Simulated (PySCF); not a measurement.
**The 37-electron isoelectronic series, spin-free X2C**

Calculated with PySCF 2.14 from differences of total energies of unrestricted determinants, without spin-orbit coupling. Each ion has its own even-tempered basis scaled to its charge (18s14p8d4f3g for the first); frozen: [Ar] 3d10. Ionisation energies in eV.

```csv
ion,configuration,UHF,LDA,PBE,PBE0,r2SCAN,MP2 (outer shells),"NIST (with spin-orbit, Breit and QED)"
Pb⁴⁵⁺,[Kr] 4d1 (2D),2273.4,2276.3,2276.5,2276.2,2275.6,2273.4,2292 ± 4 (t)
Bi⁴⁶⁺,[Kr] 4d1 (2D),2364.7,2367.6,2367.8,2367.5,2366.9,2364.6,2385 ± 4 (t)
Po⁴⁷⁺,[Kr] 4d1 (2D),2457.8,2460.7,2461.0,2460.6,2460.0,2457.7,2480 ± 4 (t)
At⁴⁸⁺,[Kr] 4d1 (2D),2552.7,2555.6,2555.9,2555.5,2554.9,2552.6,2576 ± 4 (t)
Rn⁴⁹⁺,[Kr] 4d1 (2D),2649.4,2652.4,2652.6,2652.3,2651.6,2649.3,2674 ± 4 (t)
Fr⁵⁰⁺,[Kr] 4d1 (2D),2747.9,2750.8,2751.1,2750.7,2750.1,2747.7,2774 ± 4 (t)
Ac⁵²⁺,[Kr] 4d1 (2D),2950.1,2953.2,2953.4,2953.1,2952.4,2950.0,2980 ± 4 (t)
Th⁵³⁺,[Kr] 4d1 (2D),3053.9,3057.0,3057.3,3056.9,3056.2,3053.7,3086 ± 5 (t)
Pa⁵⁴⁺,[Kr] 4d1 (2D),3159.5,3162.6,3162.9,3162.5,3161.8,3159.4,3193 ± 5 (t)
```

(1) Interpolate the row of Ra⁵¹⁺.

Each ion has its own basis, so a series isn't perfectly smooth.

NIST values marked (s) are semi-empirical, (t) theoretical. Open shells are high-spin determinants of the terms that Hund's rules give.

Spin-orbit coupling of the open shells is absent from the calculated values and included in NIST's; it grows fast with Z.

## Answers

(1) configuration [Kr] 4d1 (2D); UHF 2848.1; LDA 2851.1; PBE 2851.3; PBE0 2851.0; r2SCAN 2850.3; MP2 (outer shells) 2847.9; NIST (with spin-orbit, Breit and QED) 2876 ± 4 (t).
